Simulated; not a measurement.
The numbers below are computed, except where a source is named.
Problem. Lr2+, 101 electrons, occupied as [Hg] 5f14 6p5 7s1 6f1 (not the ground configuration). Code: a radial shooting solver on a logarithmic mesh with Libxc functionals. Model: scalar-relativistic Kohn-Sham, BLYP, spin-unpolarised, spherical densities, point nucleus. Some entries of the table are withheld. Estimate them.

| orbital | occ. | eigenvalue (eV) | <r> (bohr) | <1/r> (bohr^-1) |
|---|---|---|---|---|
| 1s | 2 | -154388.6 | 0.01138 | 154.8 |
| 2s | 2 | -30228.02 | 0.04775 | 36.47 |
| 2p | 6 | -23854.77 | 0.04633 | 27.99 |
| 3s | 2 | -7912.835 | 0.1238 | 13.22 |
| 3p | 6 | -6190.443 | 0.1312 | 10.90 |
| 3d | 10 | -4972.235 | 0.1201 | (1) |
| 4s | 2 | -2160.873 | 0.2653 | 5.788 |
| 4p | 6 | -1602.322 | 0.2917 | 4.888 |
| 4d | 10 | -1138.051 | (2) | 4.401 |
| 4f | 14 | -677.6361 | 0.2897 | 4.059 |
| 5s | 2 | (3) | 0.5342 | 2.696 |
| 5p | 6 | -344.3282 | 0.6104 | 2.260 |
| 5d | 10 | -183.0461 | 0.7020 | 1.903 |
| 6s | 2 | -95.9305 | 1.163 | 1.148 |
| 6p | 5 | -53.7092 | 1.468 | 0.8800 |
| 5f | 14 | -36.5502 | 0.9722 | 1.361 |
| 7s | 1 | -22.4304 | 2.799 | 0.4511 |
| 6f | 1 | -6.2859 | 5.332 | 0.2246 |

Solution. 
(1) 3d <1/r> (bohr^-1): 9.952
(2) 4d <r> (bohr): 0.3013
(3) 5s eigenvalue (eV): -524.8511

Time and hardware: the calculation behind this took 0.17 s of wall time on one thread (processor not recorded).
